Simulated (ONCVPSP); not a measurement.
# Am (Z = 95), ONCV: configuration errors across variants

Am, optimised norm-conserving Vanderbilt (ONCV), made with ONCVPSP 4.0.1 (PBE, scalar-relativistic). Core [Xe] 4f14 5d10 5f6, reference 6s2 6p6 6d1 7s1.5 (charge +0.5). Waves: 6s+7s: rc 2.40 bohr, ncon 4, nbas 8, qcut 4.9 1/bohr, 2 projectors; 6p: rc 1.60 bohr, ncon 5, nbas 10, qcut 4.5 1/bohr, 2 projectors, debl 2.1 Ha; 6d: rc 3.45 bohr, ncon 4, nbas 8, qcut 4.2 1/bohr, 2 projectors, debl 2.3 Ha. Local part: polynomial inside 1.30 bohr (lpopt 5, dvloc0 0 Ha). Core correction: Teter function, fcfact 3.75, rcfact 1.8.

All-electron excitation energies from the reference (eV): (1) 6s2 6p6 6d1 7s2 -2.855; (2) 6s2 6p6 6d1 7s1 4.178; (3) 6s2 6p6 6d1 7s0 16.821; (4) 6s2 6p6 6d2 7s0 6.152.

3 further variants failed, have other tests or too few solved ones, and are left out.

A true bound ghost makes a file unfit for plane-wave use even where its test errors are small: the radial tests pick states by their node count and pass the ghost by.

Errors AE − PS in meV (a dash: test not solved or not reliable):

| change | (1) | (2) | (3) | (4) | bound ghosts | GHOST(+) flags above zero |
| --- | --- | --- | --- | --- | --- | --- |
| base | -2.1 | -11 | -146 | -48 | s | p, d |
| p: qcut 2.5 | -2.1 | -11 | -146 | -48 | s | p, d |
| s: ncon 5, nbas 9 | -1.9 | -10 | -141 | -45 | s | p, d |
| d: rc 3.16 | -2.0 | -11 | -145 | -48 | s | p, d |
| d: qcut 3.9 | -2.1 | -11 | -146 | -47 | s | p, d |
| local potential polynomial inside 1.40 bohr (lpopt 4, dvloc0 0 Ha) | -2.0 | -11 | -145 | -47 | none | s, p |

Problem. Give the same row for: s: qcut 6.7; p: qcut 6.2; d: qcut 5.8.

Solution. -1.8, -10, -139, -44; bound ghosts: s; GHOST(+) flags above zero: p, d.

Run times: 7 timed runs behind this needed 7.2 to 7.3 s of wall time each (median 7.3 s), on one thread (processor not recorded).
